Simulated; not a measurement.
Ac LXXX, configuration [Ne].

Calculated with a radial shooting solver on a logarithmic mesh with Libxc functionals: scalar-relativistic Kohn-Sham, PBE, spin-unpolarised, spherical densities, point nucleus.

Energy parts (eV):
total: -456306.61
kinetic: 558939.05
electron-nucleus: -1038160.85
Hartree: 27645.82
exchange-correlation: -4730.63

Orbitals (lengths in bohr, moments of r in powers of bohr; r(90%) holds 90 % of the orbital's charge):
1s: occ. 2; eigenvalue (eV) -115126.2; <r> 0.01430; r(90%) 0.0264; <1/r> 116.1
2s: occ. 2; eigenvalue (eV) -27322.79; <r> 0.05934; r(90%) 0.0923; <1/r> 27.71
2p: occ. 6; eigenvalue (eV) -24189.28; <r> 0.05461; r(90%) 0.0890; <1/r> 23.50

The highest occupied level is 2p at -24189 eV. The density falls to 0.001 e/bohr^3 at r = 0.26 bohr. For comparison, the ionisation energy in NIST's Atomic Spectra Database is 23480 eV (theoretical). In exact Kohn-Sham theory the highest level is minus the ionisation energy, but local and semilocal functionals leave it too shallow, through self-interaction and a potential that decays too fast; potentials with the right tail come closer.

Beside tabulated values, note that scalar-relativistic runs lack spin-orbit coupling.

Run time: the run behind this took 0.05 s of wall time on one thread (processor not recorded).
